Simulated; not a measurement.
The numbers below are computed, except where a source is named.
Task: These are the eigenvalues of the occupied orbitals of an atom or ion with whole-number occupations (hartree). Code: a radial shooting solver on a logarithmic mesh with Libxc functionals. Model: scalar-relativistic Kohn-Sham, PBE, spin-unpolarised, spherical densities, finite nucleus; Fermi nuclear charge, rms radius of each element as measured or else 0.836 A^(1/3) + 0.57 fm.

orbital  eigenvalue
1s        -3524.264
2s        -640.2620
2p        -545.0171
3s        -157.4049
3p        -130.3675
3d        -103.9888
4s        -38.26434
4p        -29.40488
4d        -19.52104
4f         -8.70857
5s         -8.39784
5p         -5.84060
5d         -2.98927
6s         -2.12576
6p         -1.54530

Which element is it, and in what charge state? The configuration may be excited.

Result: Z = 85, astatine, charge +4: At4+ in [Hg] 6p1. The list shows which subshells hold electrons but not how many an open one holds; the 1s level, -3524.3 hartree, gives Z - s = 84.0 by -(Z - s)^2/2, which with screening and relativity narrows Z to a few neighbours, and the depths of the outer levels then fix element, charge and occupations together.

The run behind this took 0.15 s (wall time) on one thread (processor not recorded).
